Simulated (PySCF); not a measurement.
Isomers of C3H7FOSi. Theory: PySCF 2.14.0, PBE0-D3(BJ)/def2-SVP geometry optimisation, gas phase. One conformer each; no zero-point energy, no entropy. No frequencies were run at this level. Point groups hold within 0.08 Å.

Question: Rank from lowest to highest electronic energy at this level (kJ/mol).
A. `[CH3:1][O:2][C@@H:3]1[SiH2:4][C@@H:5]1[F:6]` with C1–O2–C3–Si4 151°
B. `[CH2:1]=[C:2]([CH2:3][F:4])[SiH2:5][OH:6]` with C1–C2–C3–F4 -146°, C1–C2–Si5–O6 118°, C2–Si5–O6–H 41°
C. `[F:1][C@@H:2]1[CH2:3][CH2:4][O:5][SiH2:6]1` with F1–C2–C3–C4 -77°, C2–C3–C4–O5 -43°, C3–C4–O5–Si6 27°, C4–O5–Si6–C2 -3°
D. `[F:1][CH2:2]/[CH:3]=[CH:4]/[O:5][SiH3:6]` with F1–C2–C3–C4 113°, C3–C4–O5–Si6 0°

Answer: C (0.0), B (27.4), D (80.3), A (281.1).

As drawn, the lowest has an Si–O bond, which the highest lacks; the highest has a three-membered ring, which the lowest lacks.

```tsv
SMILES	E (Eh)	E rel (kJ/mol)	dipole (D)	point group	A, B, C (MHz)
F[C@@H]1CCO[SiH2]1	-582.36459	0.0	1.76	C1	3873, 3060, 2131
C=C(CF)[SiH2]O	-582.35415	27.4	2.80	C1	3298, 2573, 1627
FC/C=C/O[SiH3]	-582.33402	80.3	1.88	C1	8430, 1081, 1015
CO[C@@H]1[SiH2][C@@H]1F	-582.25753	281.1	1.63	C1	4395, 2302, 1726
```

How do the relative energies change in single points at PBE0/pcSseg-1 (no added dispersion term) on the same geometries?

```csv
SMILES,PBE0-D3(BJ)/def2-SVP (kJ/mol),PBE0/pcSseg-1 (kJ/mol),shift
F[C@@H]1CCO[SiH2]1,0.0,0.0,0.0
C=C(CF)[SiH2]O,27.4,18.9,-8.5
FC/C=C/O[SiH3],80.3,76.7,-3.6
CO[C@@H]1[SiH2][C@@H]1F,281.1,280.6,-0.5
```

Each column counts from its own lowest isomer. The order is unchanged; the largest shift is 8.5 kJ/mol.

Wall times with 13 atoms in the input: PBE0/pcSseg-1 NMR shielding (4 runs), 12 to 17 s each; PBE0-D3(BJ)/def2-SVP geometry optimisation (4 runs), 32 to 62 s each. They ran on one thread of Arm Neoverse V1 or Arm Neoverse V2. This isn't a like-for-like benchmark. The hosts were shared with other jobs.
